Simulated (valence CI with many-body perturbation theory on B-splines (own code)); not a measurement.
## Hyperfine factors and g values of Ds⁷¹⁺

Calculated by relativistic CI+MBPT: three valence electrons over a frozen Dirac-Fock core [Kr], a basis of 7 s, 7 p, 8 d, 6 f, 4 g, 1 h functions for each j, with the one-electron correlation potential Σ1, the two-electron term Σ2, the three-electron term Σ3, Breit, model QED; selected CI, second order for the rest, scaled by the run's own slope (own B-spline code, finite nucleus).

No measured spectrum was set against this ion. As an estimate, large intervals hold to a few tenths of a per cent, small ones and those within an open d or f shell to about a per cent. Excitations out of the core, of the other parity, are not computed and may begin above about 244 eV (a cautious bound); beyond it only levels of the ground parity were kept, without lifetimes.

A/g_I is the dipole constant over the nuclear g factor μ/I (μ in nuclear magnetons, uniformly magnetised nucleus), B/Q the quadrupole constant per barn. Both hold the static response of the core; the bare values leave it out. Large factors of s and p1/2 electrons are usually good to 5 to 10 %; those of open d and f shells near neutrality can be off by tens of per cent, and small factors of p3/2, d and f electrons come from cancelling terms and can be off by a factor of two or in sign, in half-filled shells by more. B is blank for J = 1/2, where it vanishes, and for nearly pure S terms. Energies count from the lowest level.

Levels are named by their leading jj configuration (3d3/2^4 stands for four electrons in 3d with j = 3/2), which in mixed levels can hold well under half, so a name can repeat and another be missing. Letters in brackets count levels of one name in rising energy.

| Level | E (× 10³ cm⁻¹) | g | A/g_I (MHz) | A/g_I bare | B/Q (MHz/b) | B/Q bare |
| --- | --- | --- | --- | --- | --- | --- |
| (4d3/2^3) J=3/2 | 0.00 | 0.764 | 146000 | 144000 | -118000 | -115000 |
| (4d3/2^2 4d5/2) J=5/2 [a] | 1131.9 | 1.059 | 78200 | 79600 | -66400 | -64800 |
| (4d3/2^2 4d5/2) J=3/2 | 1160.8 | 1.143 | 61000 | 63300 | -11900 | -11400 |
| (4d3/2^2 4d5/2) J=9/2 | 1187.6 | 1.016 | 90900 | 92000 | 113000 | 108000 |
| (4d3/2^2 4d5/2) J=7/2 | 1192.3 | 1.024 | 88000 | 89100 | 49400 | 47100 |
| (4d3/2^2 4d5/2) J=1/2 | 1192.4 | 1.754 | -80900 | -72600 |  |  |
| (4d3/2^2 4d5/2) J=5/2 [b] | 1328.4 | 1.187 | 51400 | 54100 | 190000 | 183000 |
| (4d3/2 4d5/2^2) J=7/2 [a] | 2310.6 | 1.141 | 58300 | 60400 | -29200 | -28600 |
| (4d3/2 4d5/2^2) J=9/2 | 2341.5 | 1.123 | 64900 | 67000 | 18500 | 16800 |
| (4d3/2 4d5/2^2) J=3/2 [a] | 2364.7 | 1.083 | 76100 | 77900 | -100000 | -96400 |
| (4d3/2 4d5/2^2) J=5/2 [a] | 2381.8 | 1.341 | 9680 | 13600 | 106000 | 102000 |
| (4d3/2 4d5/2^2) J=1/2 | 2382.2 | 1.560 | -45500 | -39700 |  |  |
| (4d3/2 4d5/2^2) J=11/2 | 2392.2 | 1.078 | 74800 | 76400 | 214000 | 207000 |
| (4d3/2 4d5/2^2) J=7/2 [b] | 2438.0 | 1.067 | 78800 | 80400 | 47400 | 46400 |
| (4d3/2 4d5/2^2) J=5/2 [b] | 2443.1 | 1.060 | 82100 | 83700 | -36700 | -35400 |
| (4d3/2 4d5/2^2) J=3/2 [b] | 2554.8 | 0.837 | 135000 | 134000 | 148000 | 142000 |
| (4d5/2^3) J=9/2 | 3521.8 | 1.178 | 49300 | 51700 | 4590 | 4460 |
| (4d5/2^3) J=3/2 | 3592.9 | 1.176 | 49500 | 51900 | 1380 | 1300 |
| (4d5/2^3) J=5/2 | 3646.1 | 1.178 | 49300 | 51800 | 4190 | 4050 |

Timing: the run behind this took 27 s (wall time) on one thread of Intel Xeon at 2.3 GHz. The host was shared with other jobs.
